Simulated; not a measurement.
Mt I, 109 electrons, occupied as [Rn] 5f14 6d7 7s2 (a chosen configuration; the ground configuration is not known).

All-electron calculation, scalar-relativistic Kohn-Sham, HCTH/407, spin-unpolarised, spherical densities, finite nucleus; Fermi nuclear charge, rms radius 6.02 fm (estimated from 0.836 A^(1/3) + 0.57 fm). Program: a radial shooting solver on a logarithmic mesh with Libxc functionals.

Energy parts (hartree):
part                        energy
total                  -43608.9476
kinetic                 56383.7611
electron-nucleus      -115022.4819
Hartree                 15697.8231
exchange-correlation     -668.0499

Orbitals (lengths in bohr, moments of r in powers of bohr):
orbital  occ.  eigenvalue (hartree)      <r^2>
1s          2             -6556.701  0.0001550
2s          2             -1317.585   0.002260
2p          6             -1009.719   0.002285
3s          2             -350.4220    0.01464
3p          6             -267.9050    0.01720
3d         10             -214.7796    0.01462
4s          2             -98.38846    0.06551
4p          6             -71.63223    0.08164
4d         10             -51.39424    0.08797
4f         14             -32.15741    0.08015
5s          2             -24.66823     0.2556
5p          6             -15.82994     0.3397
5d         10              -8.56157     0.4410
6s          2              -4.14881      1.108
5f         14              -1.88677     0.6977
6p          6              -1.88051      1.768
7s          2              -0.29910      8.255
6d          7              -0.22430      4.608

The highest occupied level is 6d at -6.103 eV. The electron density at the nucleus is 3.072e+07 e/bohr^3 (large components only). The density falls to 0.001 e/bohr^3 at r = 4.53 bohr. Summed over all electrons, <r^2> = 81.23 bohr^2, which gives a Langevin (diamagnetic) susceptibility term of -64.3 x 10^-6 cm^3/mol.

Time and hardware: the run behind this took 0.26 s on one thread (processor not recorded).
